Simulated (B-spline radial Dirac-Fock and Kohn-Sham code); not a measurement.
# X-ray form factors of actinium in several charge states

Calculated with a radial atomic solver, using configuration-average Dirac-Fock orbitals.

Configurations: Ac⁶⁵⁺ [Ar] 3d6; Ac⁶⁸⁺ [Ar] 3d3; Ac⁷³⁺ [Ne] 3s2 3p4. The first column is f₀ of Ac⁶⁵⁺, the others are differences from it.

```
s (Å⁻¹)   Ac⁶⁵⁺  Δ Ac⁶⁸⁺  Δ Ac⁷³⁺
      0  24.000   -3.000   -8.000
   0.05  23.993   -2.999   -7.996
    0.1  23.973   -2.995   -7.986
   0.15  23.939   -2.988   -7.968
    0.2  23.892   -2.979   -7.944
   0.25  23.831   -2.967   -7.912
    0.3  23.758   -2.953   -7.874
   0.35  23.671   -2.936   -7.829
    0.4  23.572   -2.916   -7.778
   0.45  23.460   -2.894   -7.719
    0.5  23.336   -2.870   -7.655
    0.6  23.052   -2.815   -7.508
    0.7  22.722   -2.751   -7.338
    0.8  22.350   -2.678   -7.146
    0.9  21.939   -2.599   -6.935
      1  21.493   -2.513   -6.706
    1.1  21.014   -2.422   -6.462
    1.2  20.508   -2.325   -6.204
    1.4  19.428   -2.121   -5.658
    1.6  18.285   -1.907   -5.086
```
